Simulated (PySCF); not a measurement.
## ORD: `O(C=O)[C@@H]1[C@@H](O)[C@@H]1F`, C4H5FO3

Molfile (atoms numbered from 1):
```
C4H5FO3
     RDKit          3D

 13 13  0  0  0  0  0  0  0  0999 V2000
    2.1601    0.9414   -0.1236 O   0  0  0  0  0  0  0  0  0  0  0  0
    2.1430   -0.2036    0.2150 C   0  0  0  0  0  0  0  0  0  0  0  0
    1.1188   -1.0418    0.1031 O   0  0  0  0  0  0  0  0  0  0  0  0
   -0.0495   -0.5204   -0.4817 C   0  0  2  0  0  0  0  0  0  0  0  0
   -0.7941    0.5978    0.2208 C   0  0  1  0  0  0  0  0  0  0  0  0
   -1.3958    1.5917   -0.5209 O   0  0  0  0  0  0  0  0  0  0  0  0
   -1.3802   -0.7793    0.1732 C   0  0  2  0  0  0  0  0  0  0  0  0
   -1.4143   -1.4938    1.3222 F   0  0  0  0  0  0  0  0  0  0  0  0
    2.9877   -0.7394    0.6752 H   0  0  0  0  0  0  0  0  0  0  0  0
   -0.0249   -0.5103   -1.5663 H   0  0  0  0  0  0  0  0  0  0  0  0
   -0.3840    0.9011    1.1819 H   0  0  0  0  0  0  0  0  0  0  0  0
   -0.7301    2.2469   -0.7683 H   0  0  0  0  0  0  0  0  0  0  0  0
   -2.2411   -0.9901   -0.4482 H   0  0  0  0  0  0  0  0  0  0  0  0
  1  2  2  0
  2  3  1  0
  3  4  1  0
  4  5  1  0
  5  6  1  0
  5  7  1  0
  7  8  1  0
  7  4  1  0
  2  9  1  0
  4 10  1  6
  5 11  1  1
  6 12  1  0
  7 13  1  6
M  END
```

The calculation used TDDFT BHandHLYP/def2-SVPD circular dichroism and optical rotation, one conformer, gas phase (PySCF). Geometry: GFN2-xTB.

The molecule is flexible and this is one conformer; a measurement averages over conformers. States above about 9.5 eV (minus the energy of the highest occupied orbital) lie near or above the ionisation threshold and depend on the basis.

Stereocentres: C4 R, C5 R, C7 S.

Problem. What is the specific rotation at 633, 589.3, 546, 436, 405, 365, 355 nm?

Solution. [α] in deg dm⁻¹ (g/mL)⁻¹:
```
λ (nm)  origin-invariant length gauge  modified velocity gauge  length gauge (centre of mass)  isotropic polarisability (au)
   633                         -202.0                   -200.6                         -201.7                           56.2
 589.3                         -235.9                   -234.3                         -235.5                           56.4
   546                         -279.0                   -277.1                         -278.5                           56.5
   436                         -466.0                   -463.2                         -465.2                           57.3
   405                         -555.8                   -552.7                         -554.9                           57.6
   365                         -719.6                   -716.0                         -718.3                           58.2
   355                         -772.8                   -769.0                         -771.4                           58.3
```

Problem. And for the mirror image at 589.3 nm?

Solution. +235.9 deg dm⁻¹ (g/mL)⁻¹ (origin-invariant length gauge): the same size and the opposite sign.

Problem. What is the molar rotation [Φ] = [α]·M/100 of the geometry above at 589.3 nm?

Solution. With M = 120.08 g/mol, -283.2 deg cm² dmol⁻¹ (origin-invariant length gauge).

The first excitation lies at 6.11 eV (203 nm) with R = -2.1 × 10⁻⁴⁰ esu² cm² (velocity form).

A run of the PySCF calculation behind this (13 atoms in its input) took 85 s on one thread of Arm Neoverse V1, with a peak memory of 0.85 GiB. The host was shared with other jobs.
